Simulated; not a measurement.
Species: Hs+. Configuration: [Rn] 5f14 6d5 7s2.

Calculated with a radial shooting solver on a logarithmic mesh with Libxc functionals: scalar-relativistic Kohn-Sham, r2SCAN, spin-polarised, spherical densities, finite nucleus; open shells are filled with parallel spins first (spin-orbit coupling, left out, can overturn this in heavy ions); meta-GGA in the generalised Kohn-Sham scheme; Fermi nuclear charge, rms radius 5.97 fm (estimated from 0.836 A^(1/3) + 0.57 fm).

Energy parts (hartree):
part                        energy
total                  -42530.3435
kinetic                 54628.4234
electron-nucleus      -111822.7064
Hartree                 15299.8684
exchange-correlation     -635.9289

Orbitals (lengths in bohr, moments of r in powers of bohr; <r^-3> diverges for s and p1/2):
| orbital | occ. | eigenvalue (hartree) | <r^-3> | <1/r> |
|---|---|---|---|---|
| 1s up | 1 | -6405.808 | - | 170.6 |
| 1s down | 1 | -6405.808 | - | 170.6 |
| 2s up | 1 | -1282.758 | - | 40.33 |
| 2s down | 1 | -1282.750 | - | 40.33 |
| 2p up | 3 | -988.3013 | 97510 | 29.85 |
| 2p down | 3 | -988.2944 | 97510 | 29.85 |
| 3s up | 1 | -341.0175 | - | 14.51 |
| 3s down | 1 | -341.0167 | - | 14.51 |
| 3p up | 3 | -261.8137 | 25300 | 11.66 |
| 3p down | 3 | -261.8127 | 25300 | 11.66 |
| 3d up | 5 | -209.7569 | 2336 | 10.55 |
| 3d down | 5 | -209.7527 | 2336 | 10.55 |
| 4s up | 1 | -95.77703 | - | 6.351 |
| 4s down | 1 | -95.77232 | - | 6.350 |
| 4p up | 3 | -70.05296 | 7230 | 5.277 |
| 4p down | 3 | -70.04984 | 7229 | 5.277 |
| 4d up | 5 | -50.13226 | 626.9 | 4.731 |
| 4d down | 5 | -50.12770 | 626.8 | 4.731 |
| 4f up | 7 | -31.09800 | 146.3 | 4.375 |
| 4f down | 7 | -31.09313 | 146.3 | 4.375 |
| 5s up | 1 | -24.04869 | - | 2.971 |
| 5s down | 1 | -24.03328 | - | 2.971 |
| 5p up | 3 | -15.65487 | 1971 | 2.469 |
| 5p down | 3 | -15.64271 | 1969 | 2.468 |
| 5d up | 5 | -8.53063 | 149.2 | 2.101 |
| 5d down | 5 | -8.52094 | 149.1 | 2.101 |
| 5f up | 7 | -1.97637 | 23.31 | 1.625 |
| 5f down | 7 | -1.95330 | 23.57 | 1.635 |
| 6s up | 1 | -4.28959 | - | 1.310 |
| 6s down | 1 | -4.24067 | - | 1.326 |
| 6p up | 3 | -2.18137 | 344.8 | 1.002 |
| 6p down | 3 | -2.06795 | 364.8 | 1.023 |
| 6d up | 5 | -0.57979 | 13.79 | 0.6646 |
| 6d down | 0 | -0.43191 | 13.43 | 0.6489 |
| 7s up | 1 | -0.62626 | - | 0.5029 |
| 7s down | 1 | -0.52183 | - | 0.4596 |

The highest occupied level is 7s down at -14.200 eV. The spin density at the nucleus is 77.8 e/bohr^3 (1s 1.1, 2s -16.3, 3s 8.8, 4s 18.0, 5s 0.3, 6s -243.7, 7s 309.6). Summed over all electrons, <r^2> = 71.23 bohr^2, which gives a Langevin (diamagnetic) susceptibility term of -56.4 x 10^-6 cm^3/mol. Spin moment in Bohr magnetons: 5.

Cost: the calculation behind this took 0.51 s of wall time on one thread (processor not recorded).
